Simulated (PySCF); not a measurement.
C4H3ClSi. Atoms are numbered in the order given.

```xyz
9

Si     0.5626    -0.0055     0.0000
Cl    -0.2757    -1.9033     0.0000
C      0.0132     0.8902    -1.4926
C     -0.3396     1.4890    -2.4913
C      0.0132     0.8902     1.4926
C     -0.3396     1.4890     2.4913
H      2.0352    -0.1528     0.0000
H     -0.6540     2.0176    -3.3732
H     -0.6540     2.0176     3.3732
```
Charge 0, spin multiplicity 1.

Geometry: B3LYP-D3(BJ)/def2-SVP.

Method: PySCF with PBE/def2-TZVP.

ESP charges are fitted to the potential on shells at 1.4 to 2.0 van der Waals radii. Atomic charges (e):

| atom | IAO | ESP fit | meta-Löwdin | Mulliken |
|---|---|---|---|---|
| Si1 | 0.96 | 0.01 | 0.81 | 0.40 |
| Cl2 | -0.29 | -0.07 | -0.27 | (withheld) |
| C3 | -0.34 | 0.08 | -0.29 | -0.14 |
| C4 | -0.16 | -0.39 | -0.12 | (withheld) |
| C5 | -0.34 | 0.08 | -0.29 | -0.14 |
| C6 | -0.16 | -0.39 | -0.12 | (withheld) |
| H7 | -0.10 | 0.05 | -0.07 | (withheld) |
| H8 | 0.21 | 0.31 | 0.18 | 0.18 |
| H9 | 0.21 | 0.31 | 0.18 | 0.18 |

Fill in the missing entries. (The exact figures need the calculation; the answer reports its results.)


- Cl2, Mulliken: -0.21
- C4, Mulliken: -0.13
- C6, Mulliken: -0.13
- H7, Mulliken: -0.01

Computed Mayer and Wiberg (Löwdin basis) orders of the bonds:
```tsv
bond	Mayer	Wiberg
Si1–Cl2	1.18	1.79
Si1–C3	1.06	1.16
C3–C4	2.63	2.98
Si1–C5	1.06	1.16
C5–C6	2.63	2.98
Si1–H7	0.91	0.87
C4–H8	0.98	0.92
C6–H9	0.98	0.92
```
